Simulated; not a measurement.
Results of a calculation; reference values are marked as such.
Problem. All-electron atom: Am IV in [Rn] 5f5 7s1 (not the ground configuration). Level of theory: scalar-relativistic Kohn-Sham, XLYP, spin-polarised, spherical densities, finite nucleus; open shells are filled with parallel spins first (spin-orbit coupling, left out, can overturn this in heavy ions); Fermi nuclear charge, rms radius 5.9048 fm (a radial shooting solver on a logarithmic mesh with Libxc functionals). Some entries of the table are withheld. Estimate them.

orbital,occ.,eigenvalue (hartree),<r> (bohr)
1s up,1,-4610.268,0.01301
1s down,1,-4610.267,0.01301
2s up,1,-873.8657,0.05459
2s down,1,-873.8648,0.05459
2p up,3,-718.3702,0.05131
2p down,3,-718.3694,0.05131
3s up,1,-223.8968,0.1409
3s down,1,-223.8743,0.1409
3p up,3,-181.0451,0.1459
3p down,3,-181.0215,0.1459
3d up,5,-145.5542,0.1329
3d down,5,-145.5357,0.1329
4s up,1,-59.05138,0.3041
4s down,1,-59.03656,0.3041
4p up,3,-45.06251,0.3288
4p down,3,-45.05010,0.3288
4d up,5,-31.57808,0.3406
4d down,5,-31.56435,0.3405
4f up,7,-17.52303,0.3338
4f down,7,-17.50126,0.3337
5s up,1,-14.29416,0.6263
5s down,1,-14.22191,0.6250
5p up,3,-9.89802,0.7061
5p down,3,-9.80420,0.7042
5d up,5,-5.42027,0.8206
5d down,5,-5.30752,0.8187
6s up,1,-3.08518,1.349
6s down,1,-2.98062,1.358
6p up,3,-1.97703,1.638
6p down,3,-1.89735,1.658
5f up,5,-1.34224,1.188
5f down,0,-1.22901,1.208
6d up,0,-0.96507,2.319
7s up,1,(1),(2)
6d down,0,-0.91865,2.372
7s down,0,(3),(4)
7p up,0,-0.67796,(5)

Solution. 
(1) 7s up eigenvalue (hartree): -0.93291
(2) 7s up <r> (bohr): 3.024
(3) 7s down eigenvalue (hartree): -0.90164
(4) 7s down <r> (bohr): 3.067
(5) 7p up <r> (bohr): 3.717

Time and hardware: the calculation behind this took 0.48 s (wall time) on one thread (processor not recorded).
